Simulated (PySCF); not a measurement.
## A series of derivatives of FC1C[SiH2]SCS1

Parent skeleton `[F:1][CH:2]1[CH2:3][SiH2:4][S:5][CH2:6][S:7]1`; one hydrogen on atom 3 is replaced by X. Hydrogens on one atom are averaged.

- NMR shieldings at PBE0/pcSseg-1/GIAO
- coordinates at the GFN2-xTB level
- code: PySCF 2.14
- isolated molecule, one computed conformer, non-relativistic Hamiltonian

Chemical shifts δ = σref − σ; CFCl3 for 19F (σref 170.95); 13C (σref 186.93) and 29Si (σref 349.16) and 1H (σref 31.72) against TMS; CS2 for 33S (σref 503.73), all at this level.

Known members:
```csv
X,F1,C2,C3,Si4,S5,C6,S7,H(C2),H(C3)
allyl,-201.2,100.2,32.9,-31.4,-101.7,34.4,112.2,6.15,1.28
F,-204.6,102.7,76.5,-38.1,-130.0,32.2,72.3,6.19,4.62
SCH3,-193.4,100.4,43.2,-39.2,-85.4,34.2,125.1,5.98,2.13
CH2F,-183.2,100.7,30.4,-36.1,-134.8,33.8,69.9,5.94,1.82
vinyl,-194.1,103.0,44.4,-35.2,-100.1,34.1,107.6,5.89,2.46
```

Four more derivatives gave (δ, ppm):
| compound | F1 | C2 | C3 | Si4 | S5 | C6 | S7 | H(C2) | H(C3) |
| --- | --- | --- | --- | --- | --- | --- | --- | --- | --- |
| 1 | -182.9 | 103.2 | 20.7 | -29.6 | -127.9 | 34.0 | 80.9 | 6.09 | 2.42 |
| 2 | -189.6 | 103.0 | 45.7 | -30.9 | -90.6 | 35.7 | 130.8 | 6.07 | 2.32 |
| 3 | -172.0 | 108.3 | 24.4 | -34.1 | -141.1 | 33.7 | 57.2 | 5.81 | 1.22 |
| 4 | -175.2 | 106.7 | 31.1 | -35.8 | -139.4 | 33.9 | 64.6 | 5.89 | 1.05 |

Their substituents are C2H5, CH2SiH3, ethynyl, isopropenyl. Which is which?

## Answers

1: X = ethynyl (C#C[C@@H]1[SiH2]SCS[C@H]1F); 2: X = isopropenyl (C=C(C)[C@@H]1[SiH2]SCS[C@@H]1F); 3: X = CH2SiH3 (F[C@@H]1SCS[SiH2][C@H]1C[SiH3]); 4: X = C2H5 (CC[C@@H]1[SiH2]SCS[C@H]1F).

Unscaled 19F shifts against computed CFCl3 carry errors that often reach 10 to 50 ppm.

Timing: 9 timed runs behind this (PBE0/pcSseg-1 NMR shielding; inputs of 14 to 21 atoms) took 39 s to 1.9 min of wall time each (median 85 s), on one thread of Arm Neoverse N1 or Intel Xeon 6975P-C. The hosts were shared, so the times are rough.
